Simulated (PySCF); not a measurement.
Ga(H)(F)2(AsH3) (AsF₂GaH₄), SMILES [AsH3].[F][GaH][F] (of its parts, which are bonded in the computed structure), neutral, multiplicity 1.

Coordinates come from a B3LYP-D3(BJ)/def2-SVP optimisation. The structure was generated by enumeration; whether it is a known compound was not checked.

The numbers are results of TDDFT-PBE/def2-SVPD (PySCF), not measurements.

Vertical excitations. The molecule is in vacuum. State labels are in the subgroup Cs.

### Question
Give excitation energies, oscillator strengths and character. (Estimate from the structure and the level; the computed values follow.)

### Answer

```tsv
state	symmetry	energy (eV)	λ (nm)	f	main pairs
S1	A'	6.24	199	0.001	HOMO→LUMO+1 72 %, HOMO→LUMO 23 %
S2	A'	6.38	194	0.219	HOMO→LUMO 66 %, HOMO→LUMO+1 23 %
S3	A"	6.45	192	0.002	HOMO→LUMO+2 91 %
S4	A'	6.76	183	0.004	HOMO−1→LUMO+1 95 %
S5	A'	6.78	183	0.064	HOMO−1→LUMO 83 %
S6	A"	6.80	182	0.002	HOMO−2→LUMO 57 %, HOMO−2→LUMO+1 42 %
S7	A"	6.84	181	0.002	HOMO−2→LUMO+1 56 %, HOMO−2→LUMO 39 %
S8	A"	6.95	178	0.005	HOMO−1→LUMO+2 51 %, HOMO−3→LUMO 42 %
S9	A'	6.99	177	0.001	HOMO−2→LUMO+2 97 %
S10	A"	7.01	177	0.001	HOMO−3→LUMO+1 82 %, HOMO−3→LUMO 16 %
T1	A'	5.74	216	0	HOMO→LUMO 84 %
T2	A'	5.85	212	0	HOMO→LUMO+1 83 %, HOMO→LUMO 13 %
T3	A"	5.92	209	0	HOMO→LUMO+2 94 %
T4	A'	6.39	194	0	HOMO−1→LUMO 90 %
```
Triplets are in the Tamm–Dancoff approximation, which puts them higher than full response would, so one can lie above its singlet here.
